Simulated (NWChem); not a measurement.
```tsv
	SMILES	formula	geometry optimised at
A	[F][InH][Cl]	InHClF	PBE-D3(BJ)/def2-SVP
B	Cl[SiH2]I	SiH2ICl	PBE0/def2-SVP
C	[SnH3][SH]	SnH4S	PBE-D3(BJ)/def2-SVP
D	Cl[SiH](O)Br	SiH2OBrCl	PBE0/def2-SVP
```

**Question.** Rank by vertical ionisation energy (ΔSCF), lowest first, as NWChem gives it at BHandHLYP/def2-SVP; def2 core potentials past Kr. Flexible species stand in one conformer each, which need not be the lowest.

**Answer.** C (9.33 eV), B (10.15 eV), D (11.10 eV), A (11.44 eV)
